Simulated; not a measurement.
## The HOMO–LUMO gap down a group: O to Se

Gas-phase molecules, one atom swapped for its congeners: AlH(CH3)2(OH2); AlH(CH3)2(SH2); AlH(CH3)2(SeH2). All are singlets with charge 0.

Shapes, held fixed at every level: PBE0-D4/def2-TZVP. Flexible molecules stand in one conformer, not always the lowest. Programs: an electronic-structure code. Values in eV.

| level | AlH(CH3)2(OH2) | AlH(CH3)2(SH2) | AlH(CH3)2(SeH2) |
| --- | --- | --- | --- |
| SPW92/def2-TZVPP | 4.49 | 4.52 | 4.31 |
| PBE-D4/def2-TZVPP | 4.51 | 4.48 | 4.28 |
| r2SCAN-D4/def2-TZVPP | 5.44 | 5.01 | 4.77 |
| PBE0-D4/def2-TZVPP | 6.67 | 6.75 | 6.46 |
| wB97X-V/def2-TZVPP | 11.00 | 11.35 | 10.98 |
| wB97M-V/def2-TZVPP | 10.42 | 10.97 | 10.65 |

At wB97M-V/def2-TZVPP the HOMO–LUMO gap isn't monotonic: it is largest for S and smallest for O (10.97 and 10.42 eV). 1 of 6 levels show this order throughout; 1 agree on the largest and the smallest. Relativity is left out for Se. Orbital gaps aren't excitation energies, and the LUMO depends on the basis.

Time and hardware: 18 timed runs behind this (inputs of 13 atoms) needed 1.6 to 16 s of wall time each (median 5.1 s), on 2 to 4 threads of AMD EPYC 7R13 or Arm Neoverse V1 (where recorded). Some hosts were shared, and the program was a development build.
